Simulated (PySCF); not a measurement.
Computed with PBE-D3(BJ)/def2-TZVP // PBE-D3(BJ)/def2-SVP in PySCF. All species are isolated molecules in the gas phase. One relaxed conformer stands for a flexible species; it need not be the lowest. 

Reference species: [Zn(NH2)(N(CH3)2)] (neutral, multiplicity 1).

```json
{
  "HOMO–LUMO gap": "3.28 eV",
  "LUMO": "-1.20 eV",
  "mean_distance_from_the_central_atom_to_its_bonded_neighbours": "1.823 Å",
  "HOMO": "-4.48 eV"
}
```

Changed species: [Zn(NH2)2] (0 of 2 NH2 replaced by N(CH3)2; the reference has 1 of 2 NH2 replaced by N(CH3)2).

### Question
What does the change do to the HOMO–LUMO gap, LUMO, mean distance from the central atom to its bonded neighbours and HOMO?

### Answer
the HOMO–LUMO gap rises by 1.03 eV, to 4.31 eV; the LUMO decreases by 0.02 eV, to -1.22 eV; the mean distance from the central atom to its bonded neighbours goes up by 0.007 Å, to 1.830 Å; the HOMO falls by 1.05 eV, to -5.53 eV.
